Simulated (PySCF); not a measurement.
A series of derivatives of c1ncon1

Parent skeleton `[cH:1]1[n:2][cH:3][o:4][n:5]1`; one hydrogen on atom 3 is replaced by X. Hydrogens on one atom are averaged.

PySCF 2.14.0 with density-fitted response routines calculation with shieldings: GIAO PBE0/pcSseg-1 and geometry: GFN2-xTB; no solvent model, one averaged value for each set of equivalent atoms, one conformer, non-relativistic Hamiltonian.

δ = σ(ref) − σ, references computed at the same level: 13C (σ = 186.93 ppm) and 1H (σ = 31.72 ppm) against TMS; 15N (σ = 267.73 ppm) vs NH3; 17O (σ = 336.08 ppm) vs H2O.

Parent (X = H): C1 162.5, N2 284.9, C3 171.7, O4 421.9, N5 403.5, H(C1) 8.61 ppm. Effects are Δδ = δ(X) − δ(H), positive for deshielding.

(1) Give Δδ (ppm) for X = propynyl, N-pyrrolyl, CH2CF3.

(2) Which position responds most, and to which substituents?

Answers

(1) 
```tsv
X	SMILES	C1	N2	C3	O4	N5	H(C1)
propynyl	CC#Cc1ncno1	+0.7	+7.0	-2.7	+9.2	+3.3	-0.12
N-pyrrolyl	c1ccn(-c2ncno2)c1	+0.3	-41.5	+3.6	-52.8	-14.4	-0.31
CH2CF3	FC(F)(F)Cc1ncno1	+0.9	+5.2	+6.8	+4.0	+5.8	-0.07
```

(2) O4: from -52.8 ppm with N-pyrrolyl to +9.2 ppm with propynyl.

Unscaled 17O shifts of doubly bonded oxygen tend to come out too high, by tens of ppm or more. Experimental scales use liquid or dissolved standards, which lie at an offset from isolated NH3 (liquid NH3: subtract about 20 ppm) and H2O (liquid H2O: subtract about 36 ppm). Unscaled 15N shifts of sp2 nitrogen come out 20 to 40 ppm too high even then.

Timing: 4 timed runs behind this (PBE0/pcSseg-1 NMR shielding; inputs of 7 to 15 atoms) took 5.3 to 29 s of wall time each, on one thread (processor not recorded).
